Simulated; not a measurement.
These are the eigenvalues of the occupied orbitals of an atom or ion with whole-number occupations (hartree). Method: scalar-relativistic Kohn-Sham, PBE, spin-polarised, spherical densities, finite nucleus; Fermi nuclear charge, rms radius of each element as measured or else 0.836 A^(1/3) + 0.57 fm; computed with a radial shooting solver on a logarithmic mesh with Libxc functionals.

| orbital | eigenvalue |
|---|---|
| 1s down | -4148.571 |
| 1s up | -4148.570 |
| 2s up | -772.5249 |
| 2s down | -772.5244 |
| 2p up | -644.6356 |
| 2p down | -644.6353 |
| 3s up | -194.3032 |
| 3s down | -194.2976 |
| 3p up | -158.6768 |
| 3p down | -158.6710 |
| 3d up | -127.1324 |
| 3d down | -127.1278 |
| 4s up | -49.13167 |
| 4s down | -49.12770 |
| 4p up | -37.48093 |
| 4p down | -37.47762 |
| 4d up | -25.54072 |
| 4d down | -25.53712 |
| 4f up | -12.82032 |
| 4f down | -12.81471 |
| 5s up | -10.81665 |
| 5s down | -10.79685 |
| 5p up | -7.24549 |
| 5p down | -7.21869 |
| 5d up | -3.43435 |
| 5d down | -3.39910 |
| 6s up | -1.69311 |
| 6s down | -1.64652 |
| 6p up | -0.84038 |
| 6p down | -0.79619 |
| 7s up | -0.16094 |
| 7s down | -0.13973 |
| 5f up | -0.10312 |
| 6d up | -0.09880 |

Which element is it, and in what charge state? The configuration may be excited. Open shells, if any, are filled with parallel spins first.

Answer. Z = 91, protactinium, charge 0: Pa in [Rn] 5f2 6d1 7s2. The list shows which subshells hold electrons but not how many an open one holds; the 1s level, -4148.6 hartree, gives Z - s = 91.1 by -(Z - s)^2/2, which with screening and relativity narrows Z to a few neighbours, and the depths of the outer levels then fix element, charge and occupations together.

Run time: the calculation behind this took 0.37 s of wall time on one thread (processor not recorded).
